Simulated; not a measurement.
`CBBC` + `O=CO` → `CBOC=O` + `BC`  (cleavage of the B–B bond)

Gas-phase electronic energies from the program, PBE0-D4/def2-TZVP geometries. CBS: MP2 limit from def2 TZ/QZ plus the TZ coupled-cluster correction, frozen cores. This one scheme is used for every species. DFT in def2-TZVPP. B3LYP here is the variant with VWN-RPA as its local correlation; programs differ in this. HSE06 is defined as in plane-wave codes. Each species was taken in one conformer, which may not be the lowest.

| level | ΔE (kJ/mol) | difference from CCSD(T)/CBS |
| --- | --- | --- |
| LDA (SPW92) | -108.2 | 16.0 |
| PBE-D4 | -103.8 | 20.4 |
| revPBE-D4 | -103.3 | 20.9 |
| BLYP-D4 | -116.1 | 8.1 |
| r2SCAN-D4 | -114.7 | 9.5 |
| B97M-V | -112.9 | 11.3 |
| PBE0-D4 | -110.3 | 13.9 |
| B3LYP-D4 | -120.8 | 3.4 |
| r2SCAN0-D4 | -119.0 | 5.2 |
| HSE06-D4 | -110.2 | 14.0 |
| BHLYP-D4 | -128.9 | -4.7 |
| CAM-B3LYP-D4 | -126.2 | -2.0 |
| ωB97X-V | -120.5 | 3.7 |
| ωB97M-V | -123.8 | 0.4 |
| B2PLYP | -126.2 | -2.0 |
| PBE-QIDH | -121.2 | 3.0 |
| PBE | -104.2 | 20.0 |
| revPBE | -102.0 | 22.2 |
| BLYP | -116.4 | 7.8 |
| r2SCAN | -114.9 | 9.3 |
| B3LYP | -121.4 | 2.8 |
| r2SCANh | -116.7 | 7.5 |
| r2SCAN0 | -119.2 | 5.0 |
| HSE06 | -110.6 | 13.6 |
| BHLYP | -129.8 | -5.6 |
| CAM-B3LYP | -126.8 | -2.6 |
| LC-ωPBE | -115.9 | 8.3 |
| RPA@PBE/def2-TZVPP | -128.4 | -4.2 |
| HF/def2-SVP | -144.2 | -20.0 |
| MP2/def2-SVP | -140.1 | -15.9 |
| CCSD/def2-SVP | -136.6 | -12.4 |
| CCSD(T)/def2-SVP | -136.9 | -12.7 |
| HF/def2-TZVPP | -139.5 | -15.3 |
| MP2/def2-TZVPP | -130.0 | -5.8 |
| CCSD/def2-TZVPP | -126.8 | -2.6 |
| CCSD(T)/def2-TZVPP | -126.2 | -2.0 |
| SCS-MP2/def2-QZVPP | -131.1 | -6.9 |
| HF/CBS(def2) | -140.5 | -16.3 |
| MP2/CBS(def2) | -128.0 | -3.8 |
| CCSD/CBS(def2) | -124.8 | -0.6 |
| CCSD(T)/CBS | -124.2 | 0 |

Largest T1 diagnostic among the species: 0.016.

From PBE to PBE0 (25 % exact exchange), in def2-TZVPP and without D4, ΔE moves by −6.6 kJ/mol. At CCSD(T), def2-SVP lies −12.7 kJ/mol from the extrapolated value and def2-TZVPP −2.0 kJ/mol. In def2-TZVPP, CCSD(T) changes the Hartree–Fock value by +13.3 kJ/mol (the triples alone add +0.6 kJ/mol) and MP2 changes it by +9.5 kJ/mol.

CCSD(T)/CBS has its own doubt, a few kJ/mol and more with outer-core shells, so smaller differences from it don't rank the levels.

Wall times of runs on species here (5 to 12 atoms): revPBE-D4/def2-TZVPP single point (4 runs), 1.1 to 2.5 s each on 2 threads; BHLYP-D4/def2-TZVPP single point (4 runs), 1.4 to 3.4 s each on 2 threads; CCSD(T)/def2-SVP single point (4 runs), 0.81 to 4.2 s each on 2 threads; wB97X-V/def2-TZVPP single point (4 runs), 3.2 to 9.5 s each on 2 threads; PBE0-D4/def2-TZVP relaxation (4 runs), 11 to 38 s each on 2 threads; CCSD(T)/def2-QZVPP single point (2 runs), 6.5 s to 8 min each on 2 threads, plus one NVIDIA H100 GPU for one of the runs. They ran on various AMD EPYC, Arm Neoverse and Intel Xeon processors (where recorded). Some hosts and some GPUs were shared, and the program was a development build.
